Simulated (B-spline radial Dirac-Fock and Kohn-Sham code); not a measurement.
Radiative decay of the L1 hole in Th²⁺

System: thorium as Th²⁺, [Rn] 5f1 6d1, inside a Watson sphere of charge -2 and radius 3 Å (a model of the Madelung potential; inside it an electron's potential energy is raised by 9.6 eV).

The run's input, task.json:

```json
{"items": [{
  "Z": 90,
  "q": 2,
  "cfg": [[1, 0, 2], [2, 0, 2], [2, 1, 6], [3, 0, 2], [3, 1, 6], [3, 2, 10], [4, 0, 2], [4, 1, 6], [4, 2, 10], [4, 3, 14], [5, 0, 2], [5, 1, 6], [5, 2, 10], [5, 3, 1], [6, 0, 2], [6, 1, 6], [6, 2, 1]],
  "A": 232,
  "rrms": 5.7848,
  "watson": [-2, 3.0],
  "do": ["binding", "quiet", "decay"],
  "holes": ["K", "L1", "L2", "L3", "M1", "M2", "M3", "M4", "M5", "N1", "N2", "N3", "N4", "N5", "N6", "N7"]
}]}
```

Run with: `python xray_run.py task.json out`

Model: independent-particle rates on relativistic LDA orbitals of the hole state (multipoles up to L = 3, Coulomb Auger matrix elements, transition energies from Dirac-Fock). Program: an atomic code on a B-spline grid.

| line | multipole | energy (eV) | width (meV) | share (%) |
| --- | --- | --- | --- | --- |
| L1-L2 | E1 | 784.9 | 0.280 | 0.0128 |
| L1-L3 | E1 | 4177.6 | 107 | 4.88 |
| Lβ4 | E1 | 15640.3 | 758 | 34.5 |
| Lβ3 | E1 | 16424.4 | 699 | 31.8 |
| L1-M4 | E2 | 16985.0 | 33.5 | 1.53 |
| L1-M5 | E2 | 17143.7 | 50.0 | 2.28 |
| Lγ2 | E1 | 19300.5 | 203 | 9.22 |
| Lγ3 | E1 | 19504.3 | 211 | 9.62 |
| L1-N4 | E2 | 19759.1 | 5.46 | 0.249 |
| L1-N5 | E2 | 19796.8 | 8.76 | 0.399 |
| L1-O2 | E1 | 20242.1 | 48.2 | 2.19 |
| Lγ4 | E1 | 20288.2 | 50.9 | 2.32 |
| L1-O4 | E2 | 20382.8 | 0.956 | 0.0436 |
| L1-O5 | E2 | 20389.6 | 1.55 | 0.0706 |
| L1-P2 | E1 | 20450.8 | 8.73 | 0.398 |
| L1-P3 | E1 | 20458.7 | 8.88 | 0.404 |

The listed lines hold 100.0 % of the radiative rate. The radiative width is 2.20 eV in the length form and 2.21 eV in the velocity form; the two differ because the transition energies are not eigenvalue differences of the potential that gave the orbitals.

Values without a named source are computed, but for edge energies of neutral atoms, which are taken from tables.
